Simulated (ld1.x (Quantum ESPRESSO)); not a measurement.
# Scattering properties, RRKJ potential for antimony (Sb)

| Property | Result |
| --- | --- |
| Element | Sb (Z = 51) |
| Generator | ld1.x (Quantum ESPRESSO) 7.5 |
| Type | norm-conserving RRKJ (Kleinman–Bylander form) |
| Functional | LDA (PZ) |
| Relativity | scalar-relativistic |
| Frozen core | [Ar] 3d10 |
| Valence charge | 23 |
| Reference configuration | 4s2 4p6 4d10 5s2 5p2 (charge +1) |
| Partial waves | 4s (bound): rc 1.10 bohr; 4p (bound): rc 0.95 bohr; 4d (bound): rc 1.15 bohr |
| Local potential | the d channel |
| Core correction | a·sin(br)/r model core, default radius (core density twice the valence density) |
| rho0 | 0.001 |

Occupied shells without a wave of their own: 5p, 5s. They enter only through the test configuration that unscreens the potential, and ld1.x also counts them in the model core charge.

The phase is arctan(r·u′/u) with u = r·R(r), unwrapped; energies in Ry, scanned from -14 to 5 Ry. A pole is an energy at which the radial function vanishes at the test radius. The pseudo phase is shifted by a multiple of π to meet the all-electron one at the reference energy, and phase errors are pseudo minus all-electron; the curves can meet again beyond the range given. Levels narrower than the energy grid can be missing from the lists of poles.

```
channel  radius (bohr)  reference energy (Ry)  poles, all-electron  poles, pseudo  unbroken range about the reference energy with phases within 0.05 rad  phase error 1 Ry above the reference energy (rad)
      s           1.25                 -11.54                -9.61          -9.61                                                              below 3.2                                             +0.000
      p           1.25                  -8.10                -5.46          -5.46                                                        the whole range                                             +0.000
      d           1.25                  -3.09                 0.86           0.85                                                        the whole range                                             +0.000
```

ld1.x takes every shell without a wave as core, so the model core holds the 5p, 5s electrons as well and exchange and correlation see them twice. This cancels in the reference configuration, but the file is broken for other ones, and its errors say nothing about a proper core correction.

Phases in the p channel:

```
E (Ry)  all-electron  pseudo
-14.00         1.212   1.212
-13.52         1.188   1.188
-13.04         1.159   1.159
-12.56         1.121   1.121
-12.08         1.071   1.071
-11.60         1.003   1.003
-11.12         0.905   0.904
-10.64         0.751   0.750
-10.16         0.495   0.494
 -9.68         0.074   0.073
 -9.20        -0.457  -0.458
 -8.72        -0.877  -0.877
 -8.24        -1.132  -1.132
 -7.76        -1.286  -1.286
 -7.28        -1.385  -1.385
 -6.80        -1.455  -1.454
 -6.32        -1.506  -1.506
 -5.84        -1.545  -1.545
 -5.36        -1.577  -1.577
 -4.88        -1.604  -1.604
 -4.40        -1.627  -1.627
 -3.92        -1.647  -1.647
 -3.44        -1.665  -1.665
 -2.96        -1.682  -1.682
 -2.48        -1.698  -1.698
 -2.00        -1.713  -1.714
 -1.52        -1.728  -1.728
 -1.04        -1.743  -1.743
 -0.56        -1.757  -1.758
 -0.08        -1.772  -1.772
  0.40        -1.787  -1.788
  0.88        -1.803  -1.804
  1.36        -1.820  -1.821
  1.84        -1.838  -1.839
  2.32        -1.857  -1.858
  2.80        -1.878  -1.880
  3.28        -1.901  -1.903
  3.76        -1.927  -1.929
  4.24        -1.956  -1.959
  4.72        -1.990  -1.994
```

Run time: the calculation behind this took 1.7 s on one thread (processor not recorded).
